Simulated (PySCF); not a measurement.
Intended: H$_{2}$BrIn (SMILES [Br][InH2]), singlet, at a GFN2-xTB geometry (such geometries of metal compounds can be far from the true shape) (core potentials on In), PBE0/def2-SVP run with PySCF.

Input for PySCF:
```python
from pyscf import gto, scf, dft

mol = gto.Mole()
mol.atom = '''
    In   -0.512845   -0.819044    0.160591
    H     0.036822   -1.926588    1.341689
    H    -1.933513   -1.102543   -0.747764
    Br    0.772174    1.233209   -0.241797
'''
mol.basis = 'def2-svp'
mol.ecp = {'In': 'def2-svp'}
mol.charge = 0
mol.spin = 0
mol.verbose = 4
mol.build()

mf = dft.RKS(mol)
mf = mf.define_xc_('0.25*HF + 0.75*PBE, PBE', xctype='GGA')
mf.kernel()
```

It wrote (shortened):

```
PySCF version 2.14.0

[INPUT] verbose = 4
[INPUT] num. atoms = 4
[INPUT] num. electrons = 58
[INPUT] charge = 0
[INPUT] spin (= nelec alpha-beta = 2S) = 0
[INPUT] symmetry False subgroup None
[INPUT] Mole.unit = angstrom
[INPUT] Symbol           X                Y                Z      unit          X                Y                Z       unit  Magmom
[INPUT]  1 In    -0.512845000000  -0.819044000000   0.160591000000 AA   -0.969136594353  -1.547768843968   0.303473008070 Bohr   0.0
[INPUT]  2 H      0.036822000000  -1.926588000000   1.341689000000 AA    0.069583495359  -3.640723674874   2.535424754342 Bohr   0.0
[INPUT]  3 H     -1.933513000000  -1.102543000000  -0.747764000000 AA   -3.653810028286  -2.083504310556  -1.413069165809 Bohr   0.0
[INPUT]  4 Br     0.772174000000   1.233209000000  -0.241797000000 AA    1.459197380510   2.330427264349  -0.456930107741 Bohr   0.0

nuclear repulsion = 181.893411245915
number of shells = 28
number of NR pGTOs = 149
number of NR cGTOs = 68
basis = def2-svp
ecp = {'In': 'def2-svp'}

******** <class 'pyscf.dft.rks.RKS'> ********
method = RKS
initial guess = minao
damping factor = 0
level_shift factor = 0
DIIS = <class 'pyscf.scf.diis.CDIIS'>
diis_start_cycle = 1
diis_space = 8
diis_damp = 0
SCF conv_tol = 1e-09
SCF conv_tol_grad = None
SCF max_cycles = 50
direct_scf = True
direct_scf_tol = 1e-13
XC library pyscf.dft.libxc version 7.1.2
    S. Lehtola, C. Steigemann, M. J. T. Oliveira, and M. A. L. Marques,  SoftwareX 7, 1–5 (2018)
XC functionals = LDA,VWN
    P. A. M. Dirac,  Math. Proc. Cambridge Philos. Soc. 26, 376 (1930)
    F. Bloch,  Z. Phys. 57, 545 (1929)
    S. H. Vosko, L. Wilk, and M. Nusair,  Can. J. Phys. 58, 1200 (1980)
radial grids:
    Treutler-Ahlrichs [JCP 102, 346 (1995); DOI:10.1063/1.469408] (M4) radial grids

becke partition: Becke, JCP 88, 2547 (1988); DOI:10.1063/1.454033
pruning grids: <function nwchem_prune>
grids dens level: 3
symmetrized grids: False
atomic radii adjust function: <function treutler_atomic_radii_adjust>
small_rho_cutoff = 0
Set gradient conv threshold to 3.16228e-05
Initial guess from minao.
tot grids = 61920
init E= -2716.87674394614
  HOMO = -0.47321413182789  LUMO = -0.439959017062328  gap/eV = 0.90492
cycle= 1 E= -2735.91955533515  delta_E=  -19  |g|=  3.1  |ddm|= 12.5
  HOMO = 0.0728000827774928  LUMO = 0.0930232932580135  gap/eV = 0.55030
cycle= 2 E= -2679.44043900809  delta_E= 56.5  |g|= 10.8  |ddm|= 15.2
  HOMO = -0.189367298840428  LUMO = -0.00672691777238553  gap/eV = 4.96990
cycle= 3 E= -2738.31915062479  delta_E= -58.9  |g|= 0.868  |ddm|= 13.8
  HOMO = -0.152257216881691  LUMO = -0.0457903116066777  gap/eV = 2.89711
cycle= 4 E= -2738.42203606894  delta_E= -0.103  |g|= 0.571  |ddm|= 1.39
  HOMO = -0.178312915391904  LUMO = -0.055826039957869  gap/eV = 3.33304
cycle= 5 E= -2738.47729186772  delta_E= -0.0553  |g|= 0.0462  |ddm|= 0.569
  HOMO = -0.172313696774468  LUMO = -0.0551582638079773  gap/eV = 3.18796
cycle= 6 E= -2738.47775030899  delta_E= -0.000458  |g|= 0.0391  |ddm|= 0.166
  HOMO = -0.175995148820574  LUMO = -0.0566882596881209  gap/eV = 3.24651
cycle= 7 E= -2738.47836214971  delta_E= -0.000612  |g|= 0.00443  |ddm|= 0.0677
  HOMO = -0.175853317403539  LUMO = -0.0564843519786359  gap/eV = 3.24819
cycle= 8 E= -2738.47836897248  delta_E= -6.82e-06  |g|= 0.00135  |ddm|= 0.00796
  HOMO = -0.175810428780189  LUMO = -0.0565614032901205  gap/eV = 3.24493
cycle= 9 E= -2738.47836964558  delta_E= -6.73e-07  |g|= 0.000205  |ddm|= 0.00229
  HOMO = -0.175844934966038  LUMO = -0.056562288633378  gap/eV = 3.24585
cycle= 10 E= -2738.47836966229  delta_E= -1.67e-08  |g|= 2.37e-05  |ddm|= 0.000362
  HOMO = -0.175840726231354  LUMO = -0.0565596391869828  gap/eV = 3.24580
cycle= 11 E= -2738.4783696625  delta_E= -2.08e-10  |g|= 1.52e-06  |ddm|= 4.59e-05
  HOMO = -0.175840250639623  LUMO = -0.0565596435466776  gap/eV = 3.24579
Extra cycle  E= -2738.47836966249  delta_E= 7.28e-12  |g|= 1.95e-06  |ddm|= 5.89e-06
converged SCF energy = -2738.47836966249
```

Q: What went wrong, and how is it mended?

A: The hybrid was given through define_xc_ with an HF term. The run ends without an error, but the exact-exchange term is dropped: -2738.47837 Eh against -2764.89981 Eh for the correct input. Mend: mf.xc = 'pbe0'.
```diff
 mf = dft.RKS(mol)
-mf = mf.define_xc_('0.25*HF + 0.75*PBE, PBE', xctype='GGA')
+mf.xc = 'pbe0'
 mf.kernel()
```
